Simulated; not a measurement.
`F[CH](F)[SnH2][SH]` + `OC(F)(F)F` → `[OH][SnH2][SH]` + `FC(F)C(F)(F)F`  (formal exchange of groups at the Sn–C bond)

Calculated with an electronic-structure code (gas phase, PBE0-D4/def2-TZVP geometries, no zero-point term in ΔE). CCSD(T)/CBS adds triple-zeta CCSD(T) − MP2 to the extrapolated MP2 energy (def2 sets, frozen cores). Functionals use def2-TZVPP. B3LYP here is the variant with VWN-RPA as its local correlation; programs differ in this. def2 core potentials past Kr. For Sn outer-core shells are correlated without core-valence functions, which leaves a few kJ/mol of doubt a bond. Each species was taken in one conformer, which may not be the lowest.

`F[CH](F)[SnH2][SH]`:

Cartesian coordinates in Å:
```
F -0.916 0.108 1.722
C -0.609 0.954 0.698
F -1.768 1.263 0.061
Sn 0.784 -0.061 -0.667
S -0.148 -2.220 -1.110
H -0.216 1.876 1.141
H 0.897 0.752 -2.158
H 2.296 -0.185 0.118
H -0.320 -2.489 0.195
```

`OC(F)(F)F`:

```xyz
6

O     0.621   -0.575   -0.689
C    -0.251    0.165    0.012
F    -0.814   -0.525    1.012
F    -1.202    0.576   -0.805
F     0.327    1.238    0.568
H     1.319   -0.880   -0.099
```

`[OH][SnH2][SH]`:

```xyz
7

O     0.030   -0.863    1.502
Sn   -0.160   -0.475   -0.413
S     0.610    1.760   -0.818
H     0.885   -0.598    1.851
H     0.859   -1.491   -1.325
H    -1.828   -0.651   -0.675
H    -0.395    2.316   -0.122
```

`FC(F)C(F)(F)F`:

Z-matrix (Å, degrees):
```
C
F 1 1.342
C 1 1.535 2 109.0
F 1 1.342 2 109.0 3 118.8
H 1 1.095 2 109.7 3 -121.1
F 3 1.331 1 109.6 2 179.9
F 3 1.325 1 111.5 2 59.4
F 3 1.331 1 109.6 2 -61.2
```

(1) Is it downhill or uphill in electronic energy at CCSD(T)/CBS, and by how much? (Best estimate.)

(2) What do these levels give: PBE0-D4, B3LYP-D4, ωB97M-V, B2PLYP, PBE0, B3LYP, HF/def2-TZVPP, MP2/def2-TZVPP, SCS-MP2/def2-TZVPP, MP2/def2-QZVPP, MP2/CBS(def2), CCSD/CBS(def2)? (Best estimate.)

Largest T1 diagnostic among the species: 0.013.

## Answers

(1) Computed: Downhill: ΔE = -62.9 kJ/mol.

(2) The program gave: PBE0-D4 -48.6, B3LYP-D4 -53.6, ωB97M-V -54.1, B2PLYP -59.7, PBE0 -49.4, B3LYP -54.9, HF/def2-TZVPP -61.6, MP2/def2-TZVPP -62.0, SCS-MP2/def2-TZVPP -63.9, MP2/def2-QZVPP -65.7, MP2/CBS(def2) -67.0, CCSD/CBS(def2) -63.2 kJ/mol.

Wall times of runs on species here (6 to 9 atoms): PBE0-D4/def2-TZVPP single point (4 runs), 1.6 to 5.5 s each; B3LYP-D4/def2-TZVPP single point (4 runs), 2.4 to 8.5 s each; wB97M-V/def2-TZVPP single point (4 runs), 5.5 to 20 s each; MP2/def2-QZVPP single point (4 runs), 8.5 to 32 s each; PBE0-D4/def2-TZVP vibrational analysis (3 runs), 60 s to 2 min each; CCSD(T)/def2-TZVPP single point (4 runs), 26 s to 7.2 min each. They ran on 2 to 4 threads of various AMD EPYC and Arm Neoverse processors (where recorded). Some hosts were shared with other jobs. The program was a development build.
